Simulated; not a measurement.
Reaction (substitution at a C–Al bond): `[BH2][Al]([CH3])[CH2]C` + `OC(F)F` → `CCOC(F)F` + `[BH2][AlH][CH3]`

Gas-phase electronic energies from the program, PBE0-D4/def2-TZVP geometries. CCSD(T)/CBS is the MP2 limit (def2-TZVPP, def2-QZVPP) plus CCSD(T) − MP2 in def2-TZVPP, frozen cores. Functionals use def2-TZVPP. Each species was taken in one conformer, which may not be the lowest.

`[BH2][Al]([CH3])[CH2]C`:

Cartesian coordinates in Å:
```
B 0.116 2.211 0.694
Al 0.600 0.181 0.282
C 2.342 -0.558 0.810
C -0.699 -0.998 -0.616
C -2.063 -0.404 -0.963
H 0.331 3.111 -0.073
H -0.401 2.571 1.718
H 2.559 -1.509 0.317
H 3.168 0.129 0.603
H 2.359 -0.742 1.891
H -0.211 -1.382 -1.523
H -0.821 -1.887 0.018
H -1.970 0.457 -1.631
H -2.720 -1.125 -1.460
H -2.590 -0.054 -0.070
```

`OC(F)F`:

```xyz
6

O    -0.508   -0.239   -0.933
C     0.129    0.285    0.130
F     1.318   -0.329    0.347
F    -0.584    0.113    1.270
H    -0.651   -1.181   -0.778
H     0.296    1.350   -0.035
```

`CCOC(F)F`:

```xyz
12

C    -0.389   -0.021    1.759
C     0.222   -0.353    0.425
O    -0.280    0.574   -0.535
C     0.086    0.308   -1.805
F    -0.602    1.130   -2.606
F     1.408    0.566   -2.000
H    -0.125    0.995    2.058
H    -0.021   -0.712    2.519
H    -1.477   -0.097    1.717
H    -0.044   -1.373    0.113
H     1.313   -0.283    0.462
H    -0.091   -0.733   -2.106
```

`[BH2][AlH][CH3]`:

```xyz
9

B    -0.804    1.465    1.150
Al    0.129   -0.357    0.600
C     0.502   -0.857   -1.258
H    -0.190    2.472    1.380
H    -1.993    1.586    1.267
H     0.568   -1.379    1.748
H     0.082   -0.171   -1.997
H     1.585   -0.898   -1.420
H     0.122   -1.861   -1.470
```

```
                 species  PBE energy (Eh)
`[BH2][Al]([CH3])[CH2]C`       -387.26654
                `OC(F)F`       -314.05516
              `CCOC(F)F`       -392.58292
       `[BH2][AlH][CH3]`       -308.71443
```

Work out ΔE.

ΔE = (-392.58292) + (-308.71443) − (-387.26654) − (-314.05516) = 0.02435 Eh = +15.3 kcal/mol. CCSD(T)/CBS gives +15.4 kcal/mol.

Largest T1 diagnostic among the species: 0.012.

In def2-TZVPP, CCSD(T) changes the Hartree–Fock value by +4.2 kcal/mol (the triples alone add +0.4 kcal/mol) and MP2 changes it by +5.9 kcal/mol.

Wall times of runs on species here (6 to 15 atoms): PBE0-D4/def2-TZVPP single point (4 runs), 1.4 to 3.7 s each; PBE0-D4/def2-TZVP relaxation (4 runs), 12 to 60 s each; MP2/def2-QZVPP single point (4 runs), 7.5 to 34 s each; PBE0-D4/def2-TZVP vibrational analysis (3 runs), 39 s to 3.2 min each; CCSD(T)/def2-TZVPP single point (4 runs), 18 s to 16 min each. They ran on 2 to 4 threads of Arm Neoverse V1 (where recorded). Some hosts were shared with other jobs. The program was a development build.
